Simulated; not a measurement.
A set of 12 reactions (ligand exchange), with CCSD(T)/CBS values in kJ/mol:

```
                                                                    reaction      ΔE
                       `[NH2][Ga]([F])[Cl]` + H–F → `[F][Ga]([F])[Cl]` + NH₃   -19.5
       `[NH2][GeH2][NH2]` + `N[SiH](O)Cl` → `[NH2][GeH2][O][SiH](N)Cl` + NH₃   -52.4
             `CC[SiH](O)[SiH3]` + `O[SiH3]` → `O[SiH]([SiH3])O[SiH3]` + `CC`  -129.6
              `C[C](=S)[GeH3]` + `[GeH3][TeH]` → `[GeH3][Te][GeH3]` + `CC=S`   -84.4
                             `BSB(O)Cl` + `O[SiH3]` → `OB(Cl)O[SiH3]` + `BS`   -89.6
                     `C[B](C)[ZnH]` + `C[SiH2]O` → `C[SiH2][O][ZnH]` + `CBC`  -112.9
                     `F[SiH2]C[SiH3]` + `N=C=O` → `O=C=N[SiH2]F` + `C[SiH3]`   -91.6
`FC[SiH2][SiH3]` + `[OH][Al]([F])[F]` → `[F][Al]([F])[O][SiH3]` + `FC[SiH3]`  -105.0
                         `C=NC[O][SbH2]` + `CNC` → `C[N](C)[SbH2]` + `C=NCO`    30.6
                           `CB(Cl)CN` + `CC(=O)O` → `CB(Cl)OC(C)=O` + CH₃NH₂   -94.6
                  `[SiH3][BH][GaH2]` + `N=C=CN` → `N=C=CNB[SiH3]` + `[GaH3]`  -155.5
`Cl[BH][ZnH]` + `[CH3][Al]([CH3])[OH]` → `[CH3][Al]([CH3])[O]BCl` + `[ZnH2]`  -183.7
```

Calculated with an electronic-structure code (gas phase, PBE0-D4/def2-TZVP geometries, no zero-point term in ΔE). CCSD(T)/CBS adds triple-zeta CCSD(T) − MP2 to the extrapolated MP2 energy (def2 sets, frozen cores). This one scheme is used for every species. DFT in def2-TZVPP. B3LYP here is the variant with VWN-RPA as its local correlation; programs differ in this. Elements past krypton have def2 core potentials. For Ga, Ge, Sb, Te outer-core shells are correlated without core-valence functions, which leaves a few kJ/mol of doubt a bond. Scalar relativity is left out up to krypton. One conformer a species, not always the lowest. Close contacts that the SMILES don't draw, and that count in the energies: Cl···Al 2.55 Å in `[CH3][Al]([CH3])[O]BCl`.

Question: Give the mean, mean absolute and largest difference (level minus CCSD(T)/CBS, kJ/mol) for: r2SCAN-D4, PBE0-D4, B3LYP-D4, ωB97X-V, ωB97M-V, r2SCAN, B3LYP, HF/def2-TZVPP, MP2/def2-TZVPP, CCSD/def2-TZVPP, CCSD(T)/def2-TZVPP, SCS-MP2/def2-QZVPP, HF/CBS(def2), CCSD/CBS(def2). (Estimate.)

Answer: the program gave:
| level | mean | mean absolute | largest |
| --- | --- | --- | --- |
| r2SCAN-D4 | -1.3 | 4.5 | -14.3 |
| PBE0-D4 | 3.3 | 6.1 | 18.4 |
| B3LYP-D4 | -2.9 | 4.7 | -11.3 |
| ωB97X-V | -1.1 | 3.1 | -12.6 |
| ωB97M-V | -1.7 | 4.1 | -10.6 |
| r2SCAN | -1.0 | 4.3 | -15.0 |
| B3LYP | -2.1 | 6.3 | -16.1 |
| HF/def2-TZVPP | -13.1 | 15.0 | -33.4 |
| MP2/def2-TZVPP | -3.8 | 4.3 | -11.7 |
| CCSD/def2-TZVPP | -2.9 | 3.4 | -8.6 |
| CCSD(T)/def2-TZVPP | -2.0 | 2.7 | -8.0 |
| SCS-MP2/def2-QZVPP | -4.9 | 4.9 | -13.8 |
| HF/CBS(def2) | -14.6 | 16.6 | -36.8 |
| CCSD/CBS(def2) | -1.0 | 2.4 | -4.7 |

The largest T1 diagnostic in the set is 0.018, for `N=C=O` (customary mark 0.02).

CCSD(T)/CBS is a level of theory with its own doubt, and the functionals carry their triple-zeta basis error, so these figures describe this set and don't rank the functionals.

Wall-clock times of runs on species here (2 to 15 atoms): PBE0-D4/def2-TZVPP single point (46 runs), 0.15 to 10 s each on 2 to 4 threads, plus one NVIDIA H100 GPU for 4 of the runs; r2SCAN-D4/def2-TZVPP single point (46 runs), 0.5 to 13 s each on 2 to 4 threads, plus one NVIDIA H100 GPU for 4 of the runs; wB97X-V/def2-TZVPP single point (46 runs), 0.4 to 18 s each on 2 to 4 threads, plus one NVIDIA H100 GPU for 4 of the runs; CCSD(T)/def2-QZVPP single point (8 runs), 0.75 s to 4.8 min each on 2 threads, plus one NVIDIA H100 GPU for 2 of the runs; PBE0-D4/def2-TZVP relaxation (46 runs), 0.76 s to 2.2 min each on 2 to 4 threads, plus one NVIDIA H100 GPU for 6 of the runs; PBE0-D4/def2-TZVP vibrational analysis (36 runs), 1.2 s to 4.7 min each on 2 to 4 threads, plus one NVIDIA H100 GPU for 2 of the runs. They ran on various AMD EPYC, Arm Neoverse and Intel Xeon processors (where recorded). Some hosts and some GPUs were shared with other jobs. The program was a development build.
